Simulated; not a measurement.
The numbers below are computed, except where a source is named.
Task: Isoelectronic series with 28 electrons, all held in the configuration [Ar] 3d10, which need not be the ground one along the series. Level of theory: scalar-relativistic Kohn-Sham, PBEsol, spin-unpolarised, spherical densities, finite nucleus; Fermi nuclear charge, rms radius of each element as measured or else 0.836 A^(1/3) + 0.57 fm (a radial shooting solver on a logarithmic mesh with Libxc functionals). Total energies (hartree) and mean radii <r> (bohr) (* marks an orbital that is empty in some or all of the ions):

| ion | E (hartree) | 4p* | 4s* | 3d | 3p |
|---|---|---|---|---|---|
| Rn58+ | -20748.2382 | 0.3224 | 0.3126 | 0.1455 | 0.1615 |
| Pa63+ | -23692.8418 | 0.2985 | 0.2878 | 0.1355 | 0.1501 |
| Cm68+ | -26901.9598 | 0.2776 | 0.2657 | 0.1267 | 0.1400 |
| Md73+ | -30400.9767 | 0.2591 | 0.2459 | 0.1189 | 0.1309 |
| Sg78+ | -34220.8629 | 0.2427 | 0.2279 | 0.1120 | 0.1228 |
| Rg83+ | -38400.7343 | 0.2280 | 0.2114 | 0.1057 | 0.1155 |

Estimate the row of Lv88+.

Result: E (hartree) -42991.7821; 4p* 0.2146; 4s* 0.1961; 3d 0.1001; 3p 0.1088.

Timing: 7 timed runs behind this took 0.07 to 0.08 s of wall time each (median 0.07 s), on one thread (processor not recorded).
